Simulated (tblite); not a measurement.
Parent: `[CH3:1][CH2:2][C@@H:3]([CH3:4])[n:5]1[n:6][cH:7][cH:8][n:9]1` with C1–C2–C3–C4 175°, C2–C3–N5–N6 121°, C6H11N3.

The geometries are computed with GFN2-xTB (gas phase). One conformer each, not checked by frequencies here.

```tsv
coordinate of the parent	value
C1–C2	1.524 Å
C2–C3	1.531 Å
C3–C4	1.527 Å
C3–N5	1.440 Å
N5–N6	1.308 Å
N6–C7	1.326 Å
C7–C8	1.395 Å
C8–N9	1.326 Å
N5–N9	1.308 Å
C1–C2–C3	112.0°
C2–C3–C4	111.8°
C2–C3–N5	109.5°
C4–C3–N5	109.1°
C3–N5–N6	122.3°
C3–N5–N9	122.6°
N6–N5–N9	115.1°
N5–N6–C7	104.7°
N6–C7–C8	107.8°
C7–C8–N9	107.9°
N5–N9–C8	104.6°
```

**Question.** How does the shared frame change in `[CH3:1][CH2:2][C@@H:3]([CH3:4])[n:5]1[n:6][cH:7][c:8]([C:9]#[N:10])[n:11]1` with C1–C2–C3–C4 175°, C2–C3–N5–N6 120°, C7H10N4? Atoms pair as C1 = C1, C2 = C2, C3 = C3, C4 = C4, N5 = N5, N6 = N6, C7 = C7, C8 = C8, N9 = N11 (parent first).

**Answer.** 
```json
{"parent": "C1–C2", "relative": "C1–C2", "value in the relative": "1.524 Å", "change": "0.000"}
{"parent": "C2–C3", "relative": "C2–C3", "value in the relative": "1.531 Å", "change": "0.000"}
{"parent": "C3–C4", "relative": "C3–C4", "value in the relative": "1.526 Å", "change": "-0.001"}
{"parent": "C3–N5", "relative": "C3–N5", "value in the relative": "1.440 Å", "change": "0.000"}
{"parent": "N5–N6", "relative": "N5–N6", "value in the relative": "1.310 Å", "change": "+0.002"}
{"parent": "N6–C7", "relative": "N6–C7", "value in the relative": "1.320 Å", "change": "-0.006"}
{"parent": "C7–C8", "relative": "C7–C8", "value in the relative": "1.409 Å", "change": "+0.014"}
{"parent": "C8–N9", "relative": "C8–N11", "value in the relative": "1.336 Å", "change": "+0.010"}
{"parent": "N5–N9", "relative": "N5–N11", "value in the relative": "1.300 Å", "change": "-0.008"}
{"parent": "C1–C2–C3", "relative": "C1–C2–C3", "value in the relative": "112.1°", "change": "+0.1"}
{"parent": "C2–C3–C4", "relative": "C2–C3–C4", "value in the relative": "111.9°", "change": "+0.1"}
{"parent": "C2–C3–N5", "relative": "C2–C3–N5", "value in the relative": "109.3°", "change": "-0.2"}
{"parent": "C4–C3–N5", "relative": "C4–C3–N5", "value in the relative": "109.1°", "change": "0.0"}
{"parent": "C3–N5–N6", "relative": "C3–N5–N6", "value in the relative": "122.2°", "change": "-0.1"}
{"parent": "C3–N5–N9", "relative": "C3–N5–N11", "value in the relative": "122.4°", "change": "-0.2"}
{"parent": "N6–N5–N9", "relative": "N6–N5–N11", "value in the relative": "115.4°", "change": "+0.3"}
{"parent": "N5–N6–C7", "relative": "N5–N6–C7", "value in the relative": "105.0°", "change": "+0.3"}
{"parent": "N6–C7–C8", "relative": "N6–C7–C8", "value in the relative": "107.5°", "change": "-0.3"}
{"parent": "C7–C8–N9", "relative": "C7–C8–N11", "value in the relative": "107.4°", "change": "-0.5"}
{"parent": "N5–N9–C8", "relative": "N5–N11–C8", "value in the relative": "104.6°", "change": "0.0"}
```

Of the parent's bonds, C7–C8 changes most (+0.014 Å). Bonds of the relative outside the shared frame: C8–C9 1.404, C9≡N10 1.146 Å. Point group C1 → C1.

**Question.** How does the shared frame change in `[CH:1]#[C:2][c:3]1[cH:4][n:5][n:6]([C@H:7]([CH3:8])[CH2:9][CH3:10])[n:11]1` with N5–N6–C7–C8 -116°, N6–C7–C9–C10 -64°, C8H11N3? Atoms pair as C1 = C10, C2 = C9, C3 = C7, C4 = C8, N5 = N6, N6 = N5, C7 = C4, C8 = C3, N9 = N11 (parent first).

**Answer.** 
```json
{"parent": "C1–C2", "relative": "C10–C9", "value in the relative": "1.524 Å", "change": "0.000"}
{"parent": "C2–C3", "relative": "C9–C7", "value in the relative": "1.531 Å", "change": "0.000"}
{"parent": "C3–C4", "relative": "C7–C8", "value in the relative": "1.527 Å", "change": "0.000"}
{"parent": "C3–N5", "relative": "C7–N6", "value in the relative": "1.439 Å", "change": "-0.001"}
{"parent": "N5–N6", "relative": "N6–N5", "value in the relative": "1.310 Å", "change": "+0.002"}
{"parent": "N6–C7", "relative": "N5–C4", "value in the relative": "1.322 Å", "change": "-0.004"}
{"parent": "C7–C8", "relative": "C4–C3", "value in the relative": "1.408 Å", "change": "+0.013"}
{"parent": "C8–N9", "relative": "C3–N11", "value in the relative": "1.335 Å", "change": "+0.009"}
{"parent": "N5–N9", "relative": "N6–N11", "value in the relative": "1.305 Å", "change": "-0.003"}
{"parent": "C1–C2–C3", "relative": "C10–C9–C7", "value in the relative": "112.0°", "change": "0.0"}
{"parent": "C2–C3–C4", "relative": "C9–C7–C8", "value in the relative": "111.7°", "change": "-0.1"}
{"parent": "C2–C3–N5", "relative": "C9–C7–N6", "value in the relative": "109.5°", "change": "0.0"}
{"parent": "C4–C3–N5", "relative": "C8–C7–N6", "value in the relative": "109.1°", "change": "0.0"}
{"parent": "C3–N5–N6", "relative": "C7–N6–N5", "value in the relative": "122.2°", "change": "-0.1"}
{"parent": "C3–N5–N9", "relative": "C7–N6–N11", "value in the relative": "122.4°", "change": "-0.2"}
{"parent": "N6–N5–N9", "relative": "N5–N6–N11", "value in the relative": "115.3°", "change": "+0.2"}
{"parent": "N5–N6–C7", "relative": "N6–N5–C4", "value in the relative": "104.9°", "change": "+0.2"}
{"parent": "N6–C7–C8", "relative": "N5–C4–C3", "value in the relative": "107.8°", "change": "0.0"}
{"parent": "C7–C8–N9", "relative": "C4–C3–N11", "value in the relative": "107.3°", "change": "-0.6"}
{"parent": "N5–N9–C8", "relative": "N6–N11–C3", "value in the relative": "104.7°", "change": "+0.1"}
```

Of the parent's bonds, C7–C8 changes most (+0.013 Å). Bonds of the relative outside the shared frame: C1≡C2 1.200, C2–C3 1.406 Å. Point group C1 → C1.

Time and hardware: one of the runs behind this, the GFN2-xTB geometry optimisation (22 atoms in its input), needed 0.57 s (wall time) on one thread of Arm Neoverse V1, with a peak memory of 0.18 GiB. The host was shared, so the time is rough.
